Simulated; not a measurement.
The numbers below are computed, except where a source is named.
Question: These are the eigenvalues of the occupied orbitals of an atom or ion with whole-number occupations (hartree). Level of theory: scalar-relativistic Kohn-Sham, SOGGA, spin-polarised, spherical densities, point nucleus (a radial shooting solver on a logarithmic mesh with Libxc functionals).

| orbital | eigenvalue |
|---|---|
| 1s down | -6437.429 |
| 1s up | -6437.429 |
| 2s up | -1289.275 |
| 2s down | -1289.269 |
| 2p up | -987.9408 |
| 2p down | -987.9352 |
| 3s up | -343.3130 |
| 3s down | -343.3095 |
| 3p up | -262.6182 |
| 3p down | -262.6147 |
| 3d up | -210.9662 |
| 3d down | -210.9610 |
| 4s up | -97.47466 |
| 4s down | -97.46894 |
| 4p up | -71.38518 |
| 4p down | -71.37994 |
| 4d up | -51.71272 |
| 4d down | -51.70655 |
| 4f up | -32.87941 |
| 4f down | -32.87319 |
| 5s up | -25.91740 |
| 5s down | -25.90329 |
| 5p up | -17.34759 |
| 5p down | -17.33468 |
| 5d up | -10.31475 |
| 5d down | -10.30152 |
| 5f up | -3.84022 |
| 6p up | -3.83773 |
| 5f down | -3.81315 |
| 6p down | -3.73495 |
| 6d up | -2.04471 |
| 6f up | -0.83438 |

Which element is it, and in what charge state? The configuration may be excited. Open shells, if any, are filled with parallel spins first.

Answer: Z = 108, hassium, charge +4: Hs4+ in [Xe] 4f14 5d10 5f14 6p6 6d4 6f2. The list shows which subshells hold electrons but not how many an open one holds; the 1s level, -6437.4 hartree, gives Z - s = 113.5 by -(Z - s)^2/2, which with screening and relativity narrows Z to a few neighbours, and the depths of the outer levels then fix element, charge and occupations together.

Cost: the run behind this took 0.53 s (wall time) on one thread (processor not recorded).
